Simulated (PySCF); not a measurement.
# BeAt and its ions

UHF-CCSD(T); basis Be def2-SVPD, At def2-SVPD with ECP60; scalar-relativistic core potentials; PySCF 2.14. Neutral (UHF): doublet (σ ↑), Re = 2.338 Å, ωe = 530 cm⁻¹, De = 1.79 eV.

BeAt⁺ (RHF): singlet (closed shell), Re = 2.217 Å, ωe = 647 cm⁻¹. The energies at the minima are -276.11966 hartree for BeAt and -275.82296 for BeAt⁺.

Question: Work out the adiabatic ionisation energy, without and with harmonic zero-point energies (1 hartree = 27.2114 eV, 1 eV = 8065.5 cm⁻¹), and the change of the bond length.

Answer: At CCSD(T): 0.29670 hartree = 8.074 eV between the minima; the zero-point term (647.0 − 530.0)/2 cm⁻¹ = +0.007 eV makes it 8.081 eV. Re changes by -12.1 pm against the neutral. The electron leaves a σ orbital, and the shorter bond of the ion fits an antibonding orbital, or a change in how ionic the bond is.

BeAt⁻ (RHF): singlet (closed shell), Re = 2.856 Å, ωe = 177 cm⁻¹. The energies at the minima are -276.11966 hartree for BeAt and -276.17340 for BeAt⁻.

Question: Work out the adiabatic electron affinity, without and with harmonic zero-point energies (1 hartree = 27.2114 eV, 1 eV = 8065.5 cm⁻¹), and the change of the bond length.

Answer: At CCSD(T): 0.05374 hartree = 1.462 eV between the minima; the zero-point term (530.0 − 177.0)/2 cm⁻¹ = +0.022 eV makes it 1.484 eV. Re changes by +51.8 pm against the neutral. The electron enters a σ orbital, and the ion is left as a loose complex of an ion and an atom.

Correlated steps freeze 4 core orbitals. Correlated levels converge slowly with the basis: in double zeta they bind strong bonds too weakly, by up to about 1 eV, and carry superposition errors of some tenths. These are scalar-relativistic numbers at best; spin–orbit coupling would shift them, the dissociation energy most. States were picked by a PBE0 search and need not be the measured ground states.

Neutral and ion stand on different kinds of reference determinant, which adds to the error of the difference.
